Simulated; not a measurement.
All-electron atom: Am LXXII in [Ar] 3d6.

Calculated with a radial shooting solver on a logarithmic mesh with Libxc functionals: Dirac Kohn-Sham, PBE, spin-unpolarised, spherical densities, point nucleus; open shells are shared between the two j in proportion to 2j + 1.

Energy parts (eV):
total: -684505.06
kinetic: 885409.19
electron-nucleus: -1645318.81
Hartree: 83658.03
exchange-correlation: -8253.46

Orbitals (lengths in bohr, moments of r in powers of bohr; <r^-3> diverges for s and p1/2; r(max) is where P^2 peaks; r(90%) holds 90 % of the orbital's charge):
| orbital | occ. | eigenvalue (eV) | r(max) | r(90%) | <r^-3> | small-component weight |
|---|---|---|---|---|---|---|
| 1s1/2 | 2 | -130753.3 | 0.007637 | 0.0241 | - | 1.38e-01 |
| 2s1/2 | 2 | -28970.35 | 0.04605 | 0.0848 | - | 3.29e-02 |
| 2p1/2 | 2 | -28179.26 | 0.03257 | 0.0732 | - | 3.30e-02 |
| 2p3/2 | 4 | -23637.02 | 0.04184 | 0.0871 | 40190 | 2.76e-02 |
| 3s1/2 | 2 | -10855.74 | 0.1279 | 0.199 | - | 1.22e-02 |
| 3p1/2 | 2 | -10528.95 | 0.1179 | 0.191 | - | 1.21e-02 |
| 3p3/2 | 4 | -9379.228 | 0.1350 | 0.213 | 11150 | 1.06e-02 |
| 3d3/2 | 2.4 | -8922.305 | 0.1027 | 0.188 | 2014 | 1.04e-02 |
| 3d5/2 | 3.6 | -8684.183 | 0.1071 | 0.194 | 1524 | 1.00e-02 |
| 4s1/2 | 0 | -5557.299 | 0.2630 | 0.371 | - | 5.94e-03 |
| 4p1/2 | 0 | -5414.470 | 0.2560 | 0.366 | - | 5.87e-03 |
| 4p3/2 | 0 | -4986.039 | 0.2813 | 0.397 | 4335 | 5.36e-03 |

The highest occupied level is 3d5/2 at -8684.2 eV. Summed over all electrons, <r^2> = 0.3101 bohr^2, which gives a Langevin (diamagnetic) susceptibility term of -0.246 x 10^-6 cm^3/mol. For comparison, the ionisation energy in NIST's Atomic Spectra Database is 8770 eV (theoretical). In exact Kohn-Sham theory the highest level is minus the ionisation energy; the functional's error, spin-orbit coupling or QED terms that a run lacks, the filling of open shells and the uncertainty of a tabulated value can all part the two. The density falls to 0.001 e/bohr^3 at r = 0.48 bohr.

Beside tabulated values, note that spin-unpolarised runs miss the spin-polarisation part of the exchange energy of open shells.

Time and hardware: the run behind this needed 0.09 s of wall time on one thread (processor not recorded).
